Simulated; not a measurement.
Task: All-electron atom: Mt in [Rn] 5f14 6d7 7s2 (a chosen configuration; the ground configuration is not known). All-electron calculation, Dirac Kohn-Sham, PBE, spin-unpolarised, spherical densities, finite nucleus; open shells fill j = l - 1/2 first; Fermi nuclear charge, rms radius 6.02 fm (estimated from 0.836 A^(1/3) + 0.57 fm). Program: a radial shooting solver on a logarithmic mesh with Libxc functionals. Some entries of the table are withheld. Estimate them.

orbital,occ.,eigenvalue (hartree),<r^2> (bohr^2),<1/r> (bohr^-1)
1s1/2,2,(1),0.0001552,173.6
2s1/2,2,-1309.595,0.002214,46.05
2p1/2,2,-1274.546,0.001442,(2)
2p3/2,4,-932.9266,0.002591,(3)
3s1/2,2,-347.8848,0.01456,16.25
3p1/2,2,(4),0.01276,16.27
3p3/2,4,(5),0.01873,11.30
3d3/2,4,-221.8988,0.01375,11.20
3d5/2,6,-207.3906,0.01528,10.41
4s1/2,2,-97.55036,0.06565,6.933
4p1/2,2,-89.26675,0.06387,6.852
4p3/2,4,-66.15584,0.08822,5.158
4d3/2,4,-53.20909,0.08420,4.990
4d5/2,6,-49.36735,0.09123,4.710
4f5/2,6,-32.34629,0.07904,4.492
4f7/2,8,-31.22952,0.08216,4.388
5s1/2,2,-24.37937,0.2573,3.190
5p1/2,2,-20.74089,0.2684,3.086
5p3/2,4,-14.28818,0.3687,2.429
5d3/2,4,-8.97684,0.4232,2.221
5d5/2,6,-8.04918,0.4602,2.106
6s1/2,2,-4.06201,1.122,1.386
6p1/2,2,-2.81824,1.312,1.270
5f5/2,6,-1.89196,0.6916,1.700
5f7/2,8,-1.71150,0.7283,1.654
6p3/2,4,-1.59244,1.989,0.9829
7s1/2,2,-0.29367,8.348,0.4716
6d3/2,4,-0.25894,4.259,0.6872
6d5/2,3,-0.17908,5.222,0.6254

Result: 
(1) 1s1/2 eigenvalue (hartree): -6533.338
(2) 2p1/2 <1/r> (bohr^-1): 46.52
(3) 2p3/2 <1/r> (bohr^-1): 27.83
(4) 3p1/2 eigenvalue (hartree): -330.8138
(5) 3p3/2 eigenvalue (hartree): -248.7536

Time and hardware: the calculation behind this took 0.2 s on one thread (processor not recorded).
